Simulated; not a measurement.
Consider the ligand exchange at a B–C bond: `[SiH3]CBC=S` + `C=N` → `C=NBC[SiH3]` + `C=S`.

Gas-phase electronic energies from the program, PBE0-D4/def2-TZVP geometries. CCSD(T)/CBS is the MP2 limit (def2-TZVPP, def2-QZVPP) plus CCSD(T) − MP2 in def2-TZVPP, frozen cores. This one scheme is used for every species. DFT in def2-TZVPP. Each species was taken in one conformer, which may not be the lowest.

| species | PBE0 energy (Eh) |
| --- | --- |
| `[SiH3]CBC=S` | -792.58316 |
| `C=N` | -94.55153 |
| `C=NBC[SiH3]` | -449.86940 |
| `C=S` | -437.29811 |

**Question.** Work out ΔE.

**Answer.** ΔE = (-449.86940) + (-437.29811) − (-792.58316) − (-94.55153) = -0.03282 Eh = -20.6 kcal/mol. CCSD(T)/CBS gives -18.9 kcal/mol.

**Question.** What do rigid-rotor, harmonic-oscillator terms from PBE0-D4/def2-TZVP frequencies (298.15 K, 1 bar) make of the CCSD(T)/CBS value? (Best estimate.)

**Answer.** The program gave: ΔZPE = -0.2 kcal/mol, ΔH = -19.1 kcal/mol, ΔS = -2 J/(mol·K), ΔG = -19.0 kcal/mol. Modes under 50 cm⁻¹ make the entropy rough.

Largest T1 diagnostic among the species: 0.017.

Leaving LDA and LC-ωPBE aside and taking each functional with its dispersion term where it has one, the values, not all of them listed here, spread over 3.2 kcal/mol, from CAM-B3LYP-D4 to revPBE-D4. LDA lies −1.0 kcal/mol from PBE without D4. The D4 term adds +1.7 kcal/mol with B3LYP and +0.9 kcal/mol with PBE0; it sums over pairs of atoms, weighted by their polarisabilities, and B3LYP, whose exchange is more repulsive, gets the larger term.

B3LYP here is the variant with VWN-RPA as its local correlation; programs differ in this.

Wall times of runs on species here (4 to 13 atoms): revPBE-D4/def2-TZVPP single point (4 runs), 0.55 to 2 s each on 2 to 4 threads; CAM-B3LYP-D4/def2-TZVPP single point (4 runs), 0.75 to 3.3 s each on 2 to 4 threads; CCSD(T)/def2-QZVPP single point (2 runs), 19 to 21 s each on 2 threads; PBE0-D4/def2-TZVP vibrational analysis (4 runs), 11 s to 2.7 min each on 2 to 4 threads. They ran on Arm Neoverse V1 or Intel Xeon 6975P-C (where recorded). Some hosts were shared with other jobs. The program was a development build.
